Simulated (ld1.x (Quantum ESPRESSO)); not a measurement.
# nitrogen (N) RRKJ: all-electron and pseudo phase curves

ld1.x (Quantum ESPRESSO) 7.5 input, shortened:

```
&input
   title='N', zed=7., rel=1, dft='PBE', iswitch=3,
   config='[He] 2s2 2p1.5'
 /
 &inputp
   pseudotype=2, tm=.false., lloc=0,
   nlcc=.false.
 /
2
2P  2  1   1.50   0.00  1.45  1.45  0.0
1S  1  0   2.00   0.00  0.30  0.30  0.0
 &test
   configts(1)='1s2 2s2 2p1.5'
 /
```

Occupied shells without a wave of their own: 2s. They enter only through the test configuration that unscreens the potential.

The phase is arctan(r·u′/u) with u = r·R(r), unwrapped; energies in Ry, scanned from -32 to 5 Ry. A pole is an energy at which the radial function vanishes at the test radius. The pseudo phase is shifted by a multiple of π to meet the all-electron one at the reference energy, and phase errors are pseudo minus all-electron; the curves can meet again beyond the range given. Levels narrower than the energy grid can be missing from the lists of poles.

| channel | radius (bohr) | reference energy (Ry) | poles, all-electron | poles, pseudo | unbroken range about the reference energy with phases within 0.05 rad | phase error 1 Ry above the reference energy (rad) |
| --- | --- | --- | --- | --- | --- | --- |
| s | 1.60 | -30.29 | -1.22 | -1.16 | below 4.7 | +0.000 |
| p | 1.60 | -2.11 | -0.70 | -0.68, 1.48 | below 1.2 | +0.002 |

A Bessel basis up to 400 Ry misses an occupied level by 0.82 Ry, so cutoffs and ghosts were not judged. The potential misses its own reference levels by up to 0.3 eV.

Phases in the s channel:

```
E (Ry)  all-electron  pseudo
-32.00         1.455   1.455
-30.00         1.451   1.451
-28.00         1.446   1.446
-26.00         1.441   1.441
-24.00         1.435   1.435
-22.00         1.428   1.428
-20.00         1.420   1.420
-18.00         1.410   1.410
-16.00         1.397   1.397
-14.00         1.382   1.382
-12.00         1.360   1.360
-10.00         1.329   1.329
 -8.00         1.277   1.277
 -6.00         1.158   1.159
 -4.00         0.467   0.486
 -2.00        -1.437  -1.427
  0.00        -1.688  -1.683
  2.00        -1.847  -1.839
  4.00        -2.161  -2.135
```

The run behind this took 0.75 s (wall time) on one thread (processor not recorded).
